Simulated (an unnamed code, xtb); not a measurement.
One start, two levels: Ge(Me)3Cl (intended: SMILES [CH3][Ge]([CH3])([CH3])[Cl]), torsions set: C1-Ge2-C3-H9 = 90 deg, C1-Ge2-C4-H12 = 90 deg.

```xyz
14

C     -1.7703    -0.4982     0.5321
Ge     0.0224     0.3267     0.2450
C      0.2524     1.0083    -1.6160
C      1.4975    -0.9033     0.7845
Cl     0.1242     2.0240     1.5334
H     -1.8682    -1.4105    -0.0500
H     -1.9122    -0.7416     1.5807
H     -2.5559     0.1898     0.2321
H     -0.0766     2.0445    -1.6789
H      1.2942     0.9574    -1.9168
H     -0.3381     0.4172    -2.3121
H      1.8029    -1.5199    -0.0560
H      1.1685    -1.5552     1.5911
H      2.3594    -0.3392     1.1312
```
Charge 0, spin multiplicity 1.

With GFN2-xTB as run in xtb the first stationary point (minimum) lies 0.55 kcal/mol below the start; the intended bonds are there; point group C3v.

Question: What does PBE0/def2-TZVP, restricted as run in the unnamed code give from the same start?

Answer: The same connectivity: the first stationary point (minimum) lies 2.62 kcal/mol below the start; the intended bonds are there; point group C3v.
Bond lengths (Å): C1–Ge2 1.947, C1–H6 1.092, C1–H7 1.090, C1–H8 1.090, Ge2–C3 1.947, Ge2–C4 1.947, Ge2–Cl5 2.184, C3–H9 1.090, C3–H10 1.090, C3–H11 1.092, C4–H12 1.092, C4–H13 1.090, C4–H14 1.090; angles (°): Ge2–C1–H6 110.2, Ge2–C1–H7 110.1, Ge2–C1–H8 110.1, H6–C1–H7 108.8, H6–C1–H8 108.8, H7–C1–H8 108.7, C1–Ge2–C3 112.7, C1–Ge2–C4 112.7, C1–Ge2–Cl5 106.1, C3–Ge2–C4 112.7, C3–Ge2–Cl5 106.1, C4–Ge2–Cl5 106.0, Ge2–C3–H9 110.1, Ge2–C3–H10 110.2 (the first ones only).  Bonds are judged by distance (1.2 times the sum of covalent radii, 1.32 for bridging hydrogen, 1.5 where pieces are held stiffly; atoms across a flat four-ring of two O, N, S or halogen bridges, and doubly bridged s-block atoms, are not joined).
